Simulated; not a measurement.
Task: Coulomb parameter of the 5d shell of the tungsten ion W3+ in the model configuration [Xe] 4f14 5d1 6p2, as a second difference U = [E(n + 0.5) + E(n - 0.5) - 2 E(n)] / (0.5)^2 with all orbitals relaxed. "Bare": the charge of the atom changes with n. "Screened": the 6p shell takes up the change at fixed total charge, which measures U(5d,5d) + U(6p,6p) - 2 U(5d,6p). All-electron calculation, Dirac Kohn-Sham, PBE, spin-unpolarised, spherical densities, point nucleus; open shells are shared between the two j in proportion to 2j + 1. Program: a radial shooting solver on a logarithmic mesh with Libxc functionals. Estimate both.

Result: U(bare) = 12.255 eV, U(screened by 6p) = 1.810 eV.

Cost: 5 timed runs behind this took 0.21 to 0.24 s of wall time each (median 0.22 s), on one thread (processor not recorded).
